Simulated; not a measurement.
Complexes of Cu with 10 d electrons: ωB97M-V/def2-TZVP single points on relaxed structures, gas phase. Binding counts from free atoms in the multiplicity of their measured ground term, without zero-point energy. Names give formal oxidation states. The structures are stationary points that may keep the symmetry of their start.

```tsv
species	atoms	state	geometry	HOMO (eV)	LUMO (eV)	gap (eV)	binding per atom (eV)	point group (within 0.1 Å)
Cu(PH3)(OMe) (CH6CuOP)	10	singlet	PBE0-D4/def2-SVP	-8.06	1.00	9.06	3.21	–
Cu(NH3)(SiH3) (CuSiNH6)	9	singlet	PBE0-D4/def2-TZVP	-7.98	0.57	8.55	2.97	C3
Cu(acac)(SMe2) (C7H13CuO2S)	24	singlet	PBE-D4/def2-SVP	-8.02	1.45	9.47	4.19	–
Cu(AsMe3)(CN) (C4H9AsCuN)	16	singlet	r2SCAN-D4/def2-SVP	-9.80	1.09	10.89	3.90	C3v
Cu(NCMe)(SH) (C2H4CuNS)	9	singlet	PBE-D4/def2-SVP	-7.48	1.09	8.57	3.88	–
Cu(CO)F (CuCOF)	4	singlet	B3LYP-D4/def2-TZVP	-10.86	-0.22	10.64	4.30	C∞v
Cu(C2H4)(OH) (C2H5CuO)	9	singlet	PBE0-D4/def2-SVP	-9.08	0.52	9.60	3.75	Cs
```

The gap (eV) runs from 8.55 (Cu(NH3)(SiH3)) to 10.89 (Cu(AsMe3)(CN)).

Timing: 21 of the runs behind this (inputs of 4 to 24 atoms) took 1.1 to 25 s of wall time each (median 6 s), on 2 to 4 threads of various AMD EPYC, Arm Neoverse and Intel Xeon processors, plus one NVIDIA H100 GPU for 6 of the runs. The hosts and some GPUs were shared with other jobs. The program was a development build.
